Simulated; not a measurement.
Input file:

```yaml
crystal:
  periodic: [false, false, false]
  atoms:
    - { symbol: B, position_ang: [-0.182726, 0.119822, 0.310684] }
    - { symbol: "N", position_ang: [0.018493, 0.311215, 1.827863] }
    - { symbol: H, position_ang: [-0.664995, -0.138856, 2.424362] }
    - { symbol: H, position_ang: [0.953543, 0.132428, 2.176116] }
    - { symbol: Cl, position_ang: [1.278108, -0.477748, -0.581199] }
    - { symbol: Cl, position_ang: [-1.75878, -0.724551, -0.102747] }
    - { symbol: O, position_ang: [-0.366431, 1.666673, 0.100971] }
    - { symbol: H, position_ang: [-1.257241, 1.885832, -0.205299] }
    - { symbol: H, position_ang: [-0.278272, 1.542185, 1.258052] }
basis:
  gaussian: { orbitals: def2-mTZVP }
hamiltonian:
  xc: pbe0
  dispersion: d4
md:
  timestep: 0.5
  n_steps: 200
  ensemble: nve
  temperature: 300.0
  initial_velocities: maxwell_boltzmann
  seed: 11381
```

Launched with:

```bash
$ dft run input.yaml --threads 4 --pin off --max-ram 5120MiB --backend cpu --events-out ev --progress --plain --runs-dir out
```

Hardware: 4 threads of Arm Neoverse V1, on a shared host.

**Question.** Roughly how long does this run take, and how much memory?

**Answer.** 5.8 min, with a peak of 0.28 GiB, for 201 ionic steps.
